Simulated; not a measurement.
`[SH][GaH2]` + `OCC(F)(F)F` → `FC(F)(F)C[O][GaH2]` + H₂S  (ligand exchange at a Ga–S bond)

Isolated molecules relaxed with PBE0-D4/def2-TZVP; ΔE leaves out vibrations. CCSD(T)/CBS is the MP2 limit (def2-TZVPP, def2-QZVPP) plus CCSD(T) − MP2 in def2-TZVPP, frozen cores. This one scheme is used for every species. Functionals use def2-TZVPP. B3LYP here is the variant with VWN-RPA as its local correlation; programs differ in this. HSE06 is defined as in plane-wave codes. For Ga outer-core shells are correlated without core-valence functions, which leaves a few kJ/mol of doubt a bond. Scalar relativity is left out up to krypton. One conformer a species, not always the lowest.

`[SH][GaH2]`:

Z-matrix (Å, degrees):
```
Ga
S 1 2.199
H 1 1.559 2 115.2
H 1 1.560 2 118.1 3 -180.0
H 2 1.343 1 95.0 3 180.0
```

`OCC(F)(F)F`:

Cartesian coordinates in Å:
```
O 1.513 0.449 0.348
C 0.447 -0.450 0.323
C -0.727 0.076 -0.477
F -0.423 0.287 -1.756
F -1.160 1.244 0.029
F -1.748 -0.788 -0.433
H 1.232 1.251 0.800
H 0.795 -1.366 -0.157
H 0.071 -0.703 1.322
```

`FC(F)(F)C[O][GaH2]`:

```xyz
11

F    -1.206   -1.852   -0.656
C    -1.041   -0.540   -0.819
F    -2.139   -0.058   -1.411
F    -0.015   -0.376   -1.677
C    -0.774    0.182    0.487
O     0.398   -0.267    1.070
Ga    2.011    0.395    0.619
H    -0.772    1.255    0.251
H    -1.627   -0.019    1.145
H     3.187   -0.459    1.164
H     1.977    1.739   -0.172
```

H₂S:

Cartesian coordinates in Å:
```
S 0.161 0.528 0.281
H 0.840 -0.560 -0.110
H -1.001 0.032 -0.171
```

| level | ΔE (kJ/mol) | difference from CCSD(T)/CBS |
| --- | --- | --- |
| PBE-D4 | 34.8 | 5.3 |
| r2SCANh-D4 | 33.4 | 3.9 |
| r2SCAN0-D4 | 35.3 | 5.8 |
| ωB97X-V | 27.0 | -2.5 |
| PBE | 38.1 | 8.6 |
| revPBE | 40.0 | 10.5 |
| BLYP | 29.6 | 0.1 |
| B3LYP | 31.8 | 2.3 |
| r2SCAN0 | 36.6 | 7.1 |
| HSE06 | 41.1 | 11.6 |
| BHLYP | 32.0 | 2.5 |
| RPA@PBE/def2-TZVPP | 20.7 | -8.8 |
| CCSD(T)/def2-SVP | 17.6 | -11.9 |
| HF/def2-TZVPP | 31.7 | 2.2 |
| MP2/def2-TZVPP | 26.8 | -2.7 |
| MP2/CBS(def2) | 30.9 | 1.4 |
| CCSD(T)/CBS | 29.5 | 0 |

Largest T1 diagnostic among the species: 0.014.

At CCSD(T), def2-SVP lies −11.9 kJ/mol from the extrapolated value and def2-TZVPP −4.0 kJ/mol. Leaving LDA and LC-ωPBE aside and taking each functional with its dispersion term where it has one, the values, not all of them listed here, spread over 15.3 kJ/mol, from BLYP-D4 to HSE06-D4. LDA lies −3.7 kJ/mol from PBE without D4.

CCSD(T)/CBS has its own doubt, a few kJ/mol and more with outer-core shells, so smaller differences from it don't rank the levels.

Wall-clock times of runs on species here (3 to 11 atoms): BLYP-D4/def2-TZVPP single point (4 runs), 0.2 to 2.7 s each on 2 to 4 threads; CCSD(T)/def2-SVP single point (4 runs), 0.15 to 27 s each on 2 to 4 threads; r2SCAN0-D4/def2-TZVPP single point (4 runs), 0.55 to 7 s each on 2 to 4 threads; wB97X-V/def2-TZVPP single point (4 runs), 0.45 to 11 s each on 2 to 4 threads; CCSD(T)/def2-QZVPP single point, 8 s on 2 threads; PBE0-D4/def2-TZVP vibrational analysis (4 runs), 2.9 s to 4.6 min each on 2 to 4 threads. They ran on AMD EPYC 9R45 or Arm Neoverse V2 (where recorded). Some hosts were shared with other jobs. The program was a development build.
